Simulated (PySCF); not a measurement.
# Telling isomers of C5H10O2Si apart by NMR

- GFN2-xTB structure
- NMR shieldings at PBE0/pcSseg-1/GIAO
- run in PySCF 2.14
- one averaged value for each set of equivalent atoms, a single conformation, no solvent model, non-relativistic

Shifts are taken against calculated references (same method and geometry level): $^{1}$H (σ = 31.72 ppm), $^{13}$C (σ = 186.93 ppm) vs TMS. Where no couplings were computed, multiplicities follow the n + 1 count of equivalent neighbours, and m marks all less simple cases (inequivalent or close neighbours, rings, F or P nearby). Shifts are as computed. Against solution values, carbons near 30 ppm lie about +3 ppm off and those near 130 ppm about +5 ppm. Of 1211 compounds with measured shifts, 218 miss one by over three times the rms of a fit or turn the order of signals round; such compounds aren't used in these exercises. OH and NH positions are gas-phase values without hydrogen bonding to other molecules.

(1) Tabulate the signals of `C=C[C@@H]1CC[Si]1(O)O`, `O=C[C@H]1COCC[SiH2]1`, `C=C[C@]1(O)C[Si@@H](O)C1` and their relative energies.

(2) What is the quickest way to tell C=C[C@@H]1CC[Si]1(O)O from C=C[C@]1(O)C[Si@@H](O)C1?

(3) What is the quickest way to tell C=C[C@@H]1CC[Si]1(O)O from O=C[C@H]1COCC[SiH2]1?

(4) What is the quickest way to tell O=C[C@H]1COCC[SiH2]1 from C=C[C@]1(O)C[Si@@H](O)C1?

Results:

(1) 
```json
{"SMILES": "C=C[C@@H]1CC[Si]1(O)O", "carbon types": "2×CH 3×CH2", "δC": "149.0, 114.4, 57.9, 29.1, 20.4", "δH": "5.87 (m, 1H), 5.01 (m, 1H), 4.87 (m, 1H), 3.26 (m, 1H), 2.41 (br s, 1H), 2.01 (m, 1H), 1.96 (m, 1H), 1.87 (br s, 1H), 1.71 (m, 1H), 1.12 (m, 1H)", "E rel. (kcal/mol)": "0.0"}
{"SMILES": "O=C[C@H]1COCC[SiH2]1", "carbon types": "2×CH 3×CH2", "δC": "209.5, 71.8, 70.7, 42.0, 10.9", "δH": "10.48 (d, 1H), 4.78 (m, 1H), 4.69 (m, 1H), 4.47 (m, 1H), 4.17 (m, 1H), 3.75 (m, 1H), 3.55 (m, 1H), 1.88 (m, 1H), 1.29 (m, 1H), 0.58 (m, 1H)", "E rel. (kcal/mol)": "46.7"}
{"SMILES": "C=C[C@]1(O)C[Si@@H](O)C1", "carbon types": "1×C 1×CH 3×CH2", "δC": "157.4, 112.7, 76.8, 40.9", "δH": "6.34 (m, 1H), 5.37 (m, 1H), 5.28 (m, 1H), 5.20 (m, 1H), 2.02 (br s, 1H), 1.71 (m, 2H), 1.48 (m, 2H), 0.68 (br s, 1H)", "E rel. (kcal/mol)": "34.4"}
```

Energies are electronic energies at PBE0/pcSseg-1 on these geometries, without zero-point or thermal terms, each for the one conformer computed, which needn't be the lowest.

(2) Count the carbon signals: 5 against 4. The first has an allylic sp3 CH bonded to Si at 57.9 ppm, the second an allylic fully substituted sp3 carbon bonded to O (C) at 76.8 ppm. Their most deshielded carbons lie at 149.0 and 157.4 ppm. In the proton spectra the most deshielded non-exchanging signals are 5.87 (m, 1H) and 6.34 (m, 1H).

(3) Both give the same number of carbon signals, with the same numbers of each carbon type, so the positions decide. The first has an alkene CH at 149.0 ppm, the second an aldehyde carbonyl carbon (CH) at 209.5 ppm. In the proton spectra the most deshielded non-exchanging signals are 5.87 (m, 1H) and 10.48 (d, 1H).

(4) Count the carbon signals: 5 against 4. The first has an sp3 CH bonded to Si, α to a carbonyl at 42.0 ppm, the second an allylic fully substituted sp3 carbon bonded to O (C) at 76.8 ppm. Their most deshielded carbons lie at 209.5 and 157.4 ppm. In the proton spectra the most deshielded non-exchanging signals are 10.48 (d, 1H) and 6.34 (m, 1H).

Cost: 3 timed runs behind this (PBE0/pcSseg-1 NMR shielding; inputs of 18 atoms) needed 68 s to 2 min of wall time each, on one thread of Arm Neoverse N1 or Intel Xeon at 2.5 GHz. The hosts were shared, so the times are rough.
